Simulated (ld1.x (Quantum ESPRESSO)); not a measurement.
Al PAW: all-electron and pseudo phase curves

Al (Z = 13), PAW, made with ld1.x (Quantum ESPRESSO) 7.5 (PBE, non-relativistic). Core [Ne], reference 3s2 3p0.5 (charge +0.5). Waves: 3s (bound): rcut 1.45, rcutus 1.90 bohr; 3s channel at 3.5 Ry: rcut 1.45, rcutus 1.90 bohr; 3p (bound): rcut 2.50, rcutus 2.80 bohr; 3p channel at 1.5 Ry: rcut 2.50, rcutus 2.80 bohr. Local part: all-electron potential smoothed inside 2.15 bohr (lloc = -1). Core correction: Bessel-smoothed model core inside 1.85 bohr. Augmentation charge: PSQ, inside the norm-conserving radii.

The phase is arctan(r·u′/u) with u = r·R(r), unwrapped; energies in Ry, scanned from -3 to 5 Ry. A pole is an energy at which the radial function vanishes at the test radius. The pseudo phase is shifted by a multiple of π to meet the all-electron one at the reference energy, and phase errors are pseudo minus all-electron; the curves can meet again beyond the range given. Levels narrower than the energy grid can be missing from the lists of poles.

| channel | radius (bohr) | reference energy (Ry) | poles, all-electron | poles, pseudo | unbroken range about the reference energy with phases within 0.05 rad | phase error 1 Ry above the reference energy (rad) |
| --- | --- | --- | --- | --- | --- | --- |
| s | 3.05 | -0.81 | -0.17, 4.77 | -0.17, 4.76 | the whole range | -0.000 |
| p | 3.05 | -0.42 | 0.53 | 0.53, 4.59 | below 2.4 | -0.001 |

Phases in the s channel:

```csv
E (Ry),all-electron,pseudo
-3.00,1.338,1.337
-2.76,1.321,1.321
-2.52,1.300,1.300
-2.28,1.272,1.272
-2.04,1.234,1.234
-1.80,1.176,1.175
-1.56,1.076,1.076
-1.32,0.862,0.862
-1.08,0.232,0.232
-0.84,-0.872,-0.872
-0.60,-1.321,-1.321
-0.36,-1.492,-1.492
-0.12,-1.585,-1.585
0.12,-1.649,-1.650
0.36,-1.703,-1.704
0.60,-1.756,-1.756
0.84,-1.815,-1.815
1.08,-1.890,-1.891
1.32,-2.001,-2.002
1.56,-2.192,-2.194
1.80,-2.579,-2.584
2.04,-3.300,-3.305
2.28,-3.929,-3.932
2.52,-4.237,-4.237
2.76,-4.392,-4.392
3.00,-4.483,-4.483
3.24,-4.544,-4.544
3.48,-4.587,-4.587
3.72,-4.620,-4.620
3.96,-4.647,-4.647
4.20,-4.669,-4.669
4.44,-4.689,-4.689
4.68,-4.706,-4.707
4.92,-4.723,-4.723
```

Run time: the calculation behind this took 1.2 s of wall time on one thread (processor not recorded).
